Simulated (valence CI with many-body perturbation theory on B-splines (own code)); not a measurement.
# Hs101+: E2, M1 decay

Calculated by relativistic CI+MBPT: five valence electrons over a frozen Dirac-Fock core [He], a basis of 11 s, 11 p, 10 d, 8 f, 5 g, 2 h functions for each j, with the one-electron correlation potential Σ1, the two-electron term Σ2, the three-electron term Σ3, Breit, model QED; selected CI, second order for the rest, scaled by the run's own slope (own B-spline code, finite nucleus).

The last digits are not significant, and no measured levels were compared; by estimate large intervals hold to a few tenths of a per cent, small ones and those within an open d or f shell to about a per cent. Among the levels kept, up to 5000 cm⁻¹ of a level comes from second order outside the variational space, and about a tenth of that is noise between levels of different J, which matters for small intervals.

Lines 1 to 50 of 97 in falling wavelength, among levels below 34331 eV, chosen from the decays that carry over 1 % of a level's rate. Wavelengths and rates use the calculated energies. Electric multipoles are in the length gauge with retardation, E1 and E2 with the static RPA response of the core. M1 uses the relativistic operator with retardation. Weak lines are less certain than strong ones. Lines between different terms over intervals too small for the method are left out, as are lines whose strength nearly cancels. The highest levels of a list are the least certain.

Levels are named by their leading jj configuration (3d3/2^4 stands for four electrons in 3d with j = 3/2), which in mixed levels can hold well under half, so a name can repeat and another be missing. Letters in brackets count levels of one name in rising energy.

```tsv
λ vac (Å)	Upper	Lower	Type	A (s⁻¹)	Branch %
3.479	(2s 2p1/2^2 2p3/2 3d5/2) J=9/2	(2s 2p1/2^2 2p3/2 3s) J=5/2	E2	5.79e+10	1.8
3.471	(2s^2 2p1/2 2p3/2 3d5/2) J=9/2	(2s^2 2p1/2 2p3/2 3s) J=5/2	E2	5.86e+10	1.5
2.490	(2s^2 2p1/2^2 6h11/2) J=11/2	(2s^2 2p1/2^2 4f7/2) J=7/2	E2	3.33e+12	1.8
2.443	(2s^2 2p1/2^2 6h9/2) J=9/2	(2s^2 2p1/2^2 4f5/2) J=5/2	E2	3.22e+12	1.7
1.366	(2s^2 2p1/2 2p3/2^2) J=3/2	(2s^2 2p1/2^2 2p3/2) J=3/2	M1	5.88e+12	99.0
1.366	(2s^2 2p1/2 2p3/2^2) J=3/2	(2s^2 2p1/2^2 2p3/2) J=3/2	E2	6.00e+10	1.0
1.364	(2s^2 2p1/2 2p3/2^2) J=5/2	(2s^2 2p1/2^2 2p3/2) J=3/2	M1	9.70e+11	82.4
1.364	(2s^2 2p1/2 2p3/2^2) J=5/2	(2s^2 2p1/2^2 2p3/2) J=3/2	E2	2.07e+11	17.6
1.360	(2s^2 2p1/2 2p3/2 3p3/2) J=5/2 [a]	(2s^2 2p1/2^2 3p3/2) J=3/2	M1	3.67e+12	3.2
1.360	(2s^2 2p1/2 2p3/2 3p3/2) J=1/2 [a]	(2s^2 2p1/2^2 3p3/2) J=3/2	M1	2.73e+12	2.3
1.359	(2s^2 2p1/2 2p3/2 3p3/2) J=3/2 [a]	(2s^2 2p1/2^2 3p3/2) J=3/2	M1	1.46e+12	1.2
1.359	(2s^2 2p1/2 2p3/2 3p1/2) J=1/2	(2s^2 2p1/2^2 3p1/2) J=1/2	M1	3.96e+12	18.6
1.359	(2s^2 2p1/2 2p3/2 3d5/2) J=7/2 [a]	(2s^2 2p1/2^2 3d5/2) J=5/2	M1	3.53e+12	4.2
1.359	(2s^2 2p1/2 2p3/2 3p1/2) J=3/2 [a]	(2s^2 2p1/2^2 3p1/2) J=1/2	M1	2.69e+12	11.9
1.358	(2s^2 2p1/2 2p3/2 3d5/2) J=9/2	(2s^2 2p1/2^2 3d5/2) J=5/2	E2	1.14e+11	2.9
1.357	(2s^2 2p3/2^3) J=3/2	(2s^2 2p1/2 2p3/2^2) J=1/2	M1	1.48e+12	8.8
1.352	(2s^2 2p1/2 2p3/2 3p3/2) J=3/2 [b]	(2s^2 2p1/2^2 3p3/2) J=3/2	M1	2.53e+12	2.2
1.348	(2s^2 2p1/2 2p3/2^2) J=1/2	(2s^2 2p1/2^2 2p3/2) J=3/2	M1	3.01e+12	95.0
1.348	(2s^2 2p1/2 2p3/2^2) J=1/2	(2s^2 2p1/2^2 2p3/2) J=3/2	E2	1.57e+11	5.0
1.342	(2s^2 2p1/2 2p3/2 3p1/2) J=3/2 [b]	(2s^2 2p1/2^2 3p1/2) J=1/2	M1	1.30e+12	2.9
1.341	(2s^2 2p3/2^3) J=3/2	(2s^2 2p1/2 2p3/2^2) J=5/2	M1	1.53e+12	9.1
1.341	(2s^2 2p3/2^3) J=3/2	(2s^2 2p1/2 2p3/2^2) J=5/2	E2	3.36e+11	2.0
1.339	(2s^2 2p3/2^3) J=3/2	(2s^2 2p1/2 2p3/2^2) J=3/2	M1	6.08e+12	36.1
1.200	(2s^2 2p1/2^2 5g9/2) J=9/2	(2s^2 2p1/2^2 3d5/2) J=5/2	E2	1.24e+13	2.6
1.141	(2s^2 2p1/2^2 5g7/2) J=7/2	(2s^2 2p1/2^2 3d3/2) J=3/2	E2	1.17e+13	2.4
1.027	(2s^2 2p1/2^2 6g9/2) J=9/2	(2s^2 2p1/2^2 3d5/2) J=5/2	E2	9.08e+12	3.3
0.9830	(2s^2 2p1/2^2 6g7/2) J=7/2	(2s^2 2p1/2^2 3d3/2) J=3/2	E2	8.68e+12	3.0
0.6871	(2s^2 2p1/2 2p3/2 3p1/2) J=1/2	(2s^2 2p1/2 2p3/2^2) J=1/2	M1	1.14e+12	5.3
0.6869	(2s^2 2p1/2 2p3/2 3p1/2) J=3/2 [a]	(2s^2 2p1/2 2p3/2^2) J=1/2	E2	1.97e+12	8.7
0.6869	(2s^2 2p1/2 2p3/2 3p1/2) J=3/2 [a]	(2s^2 2p1/2 2p3/2^2) J=1/2	M1	6.50e+11	2.9
0.6867	(2s^2 2p1/2 2p3/2 3p1/2) J=5/2	(2s^2 2p1/2 2p3/2^2) J=1/2	E2	4.59e+12	19.1
0.6841	(2s^2 2p1/2^2 3p1/2) J=1/2	(2s^2 2p1/2^2 2p3/2) J=3/2	E2	2.35e+13	87.1
0.6841	(2s^2 2p1/2^2 3p1/2) J=1/2	(2s^2 2p1/2^2 2p3/2) J=3/2	M1	3.41e+12	12.7
0.6830	(2s^2 2p1/2 2p3/2 3p1/2) J=1/2	(2s^2 2p1/2 2p3/2^2) J=5/2	E2	4.75e+12	22.3
0.6829	(2s^2 2p1/2 2p3/2 3p1/2) J=3/2 [a]	(2s^2 2p1/2 2p3/2^2) J=5/2	M1	2.22e+12	9.8
0.6829	(2s^2 2p1/2 2p3/2 3p1/2) J=3/2 [a]	(2s^2 2p1/2 2p3/2^2) J=5/2	E2	5.13e+11	2.3
0.6827	(2s^2 2p1/2 2p3/2 3p1/2) J=3/2 [b]	(2s^2 2p1/2 2p3/2^2) J=1/2	E2	2.62e+12	5.8
0.6827	(2s^2 2p1/2 2p3/2 3p1/2) J=3/2 [b]	(2s^2 2p1/2 2p3/2^2) J=1/2	M1	4.74e+11	1.0
0.6827	(2s^2 2p1/2 2p3/2 3p1/2) J=5/2	(2s^2 2p1/2 2p3/2^2) J=5/2	E2	1.32e+13	55.0
0.6827	(2s^2 2p1/2 2p3/2 3p1/2) J=5/2	(2s^2 2p1/2 2p3/2^2) J=5/2	M1	1.62e+12	6.7
0.6825	(2s^2 2p1/2 2p3/2 3p1/2) J=1/2	(2s^2 2p1/2 2p3/2^2) J=3/2	E2	7.14e+12	33.5
0.6825	(2s^2 2p1/2 2p3/2 3p1/2) J=1/2	(2s^2 2p1/2 2p3/2^2) J=3/2	M1	2.90e+12	13.6
0.6824	(2s^2 2p1/2 2p3/2 3p1/2) J=3/2 [a]	(2s^2 2p1/2 2p3/2^2) J=3/2	E2	1.34e+13	59.0
0.6822	(2s^2 2p1/2 2p3/2 3p1/2) J=5/2	(2s^2 2p1/2 2p3/2^2) J=3/2	E2	3.31e+12	13.8
0.6787	(2s^2 2p1/2 2p3/2 3p1/2) J=3/2 [b]	(2s^2 2p1/2 2p3/2^2) J=5/2	E2	1.28e+13	28.1
0.6787	(2s^2 2p1/2 2p3/2 3p1/2) J=3/2 [b]	(2s^2 2p1/2 2p3/2^2) J=5/2	M1	5.37e+11	1.2
0.6782	(2s^2 2p1/2 2p3/2 3p1/2) J=3/2 [b]	(2s^2 2p1/2 2p3/2^2) J=3/2	E2	1.78e+12	3.9
0.6782	(2s^2 2p1/2 2p3/2 3p1/2) J=3/2 [b]	(2s^2 2p1/2 2p3/2^2) J=3/2	M1	1.63e+12	3.6
0.5965	(2s^2 2p1/2 2p3/2 3p3/2) J=3/2 [b]	(2s^2 2p1/2 2p3/2^2) J=1/2	E2	5.59e+12	4.9
0.5965	(2s 2p1/2^2 2p3/2 3p3/2) J=7/2	(2s 2p1/2^2 2p3/2^2) J=5/2	E2	1.00e+13	9.2
```

Time and hardware: the run behind this needed 81 s on one thread of Arm Neoverse V1. The host was shared with other jobs, which can slow a run.
